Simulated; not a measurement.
Hg4+, 76 electrons, occupied as [Kr] 4d10 4f14 5s2 5p5 5d8 6s1 (not the ground configuration). All-electron calculation, Dirac Kohn-Sham, LDA (Slater exchange, Perdew-Zunger correlation), spin-unpolarised, spherical densities, finite nucleus; open shells fill j = l - 1/2 first; Fermi nuclear charge, rms radius 5.4648 fm. Program: a radial shooting solver on a logarithmic mesh with Libxc functionals.

Normalised radial functions P(r) = r R(r) (large component), r in bohr:

r,4f7/2,5d3/2
0.001785,0.0000,0.0001
0.002794,0.0000,0.0003
0.004373,0.0000,0.0007
0.006844,0.0000,0.0022
0.0108,0.0002,0.0067
0.0169,0.0009,0.0196
0.02645,0.0045,0.0538
0.04141,0.0204,0.1303
0.06481,0.0810,0.2558
0.1014,0.2664,0.3419
0.1588,0.6790,0.1588
0.2505,1.2435,-0.3333
0.3921,1.4692,-0.4473
0.6137,1.0717,0.2652
0.9605,0.4490,0.9525
1.503,0.0926,0.8087
2.353,0.0071,0.2930
3.683,0.0001,0.0363
5.811,0.0000,0.0008

4f7/2: eigenvalue -152.28 eV, 0 radial nodes, <r> = 0.484 bohr, 90 % of the charge inside 0.774 bohr. 5d3/2: eigenvalue -63.096 eV, 2 radial nodes at r = 0.187, 0.538 bohr, <r> = 1.29 bohr, 90 % of the charge inside 1.92 bohr.

Timing: the run behind this took 0.24 s of wall time on one thread of Arm Neoverse N1. The host was shared, so the time is rough.
